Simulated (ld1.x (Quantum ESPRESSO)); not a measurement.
Plane-wave convergence, RRKJ potential for radon (Rn)

Rn, norm-conserving RRKJ (Kleinman–Bylander form), made with ld1.x (Quantum ESPRESSO) 7.5 (LDA (PZ), scalar-relativistic). Core [Xe] 4f14 5d10, reference 6s2 6p5 (charge +1). Waves: 6p (bound): rc 1.75 bohr; 6d channel at -0.15 Ry: rc 1.90 bohr; 6s (bound): rc 1.65 bohr. Local part: the s channel. Core correction: none.

The pseudo-atom Hamiltonian at the reference potential is diagonalised in spherical Bessel functions j_l(qr) that vanish at 20 bohr, with q² up to the cutoff. All-electron valence levels (Ry): 6p -1.1876, 6s -2.2853.

Question: How do the lowest levels (Ry) of each channel move with the cutoff, and are there ghosts?

Answer:

```tsv
cutoff (Ry)	p #1	d #1	d #2	s #1	s #2	f #1	f #2	Σ f·Δε (mRy)
8	-1.1549	-0.7433	-0.1266	-2.1506	-0.3993	-0.0543	0.0331	432.7
12	-1.1755	-0.7630	-0.1276	-2.2497	-0.4195	-0.0544	0.0326	131.8
21	-1.1817	-2.7496	-0.1756	-2.2629	-0.4229	-0.0544	0.0326	74.2
30	-1.1859	-12.6492	-0.2598	-2.2775	-0.4249	-0.0544	0.0325	24.0
40	-1.1875	-19.2876	-0.2904	-2.2839	-0.4261	-0.0544	0.0325	3.7
50	-1.1875	-19.7123	-0.2919	-2.2841	-0.4261	-0.0544	0.0325	3.0
70	-1.1876	-19.7845	-0.2922	-2.2851	-0.4263	-0.0544	0.0325	0.5
90	-1.1876	-19.7911	-0.2922	-2.2852	-0.4263	-0.0544	0.0325	0.2
400	-1.1876	-19.7986	-0.2922	-2.2853	-0.4263	-0.0544	0.0325	0.0
```

Result: ghost state, extra bound levels that the all-electron valence spectrum of the same l lacks: d at -269.4 eV (a true bound ghost makes a file unfit for plane-wave use); 10 mRy is reached at 35 Ry and 1 mRy at 70 Ry.

Cost: the run behind this took 1.8 s of wall time on one thread (processor not recorded).
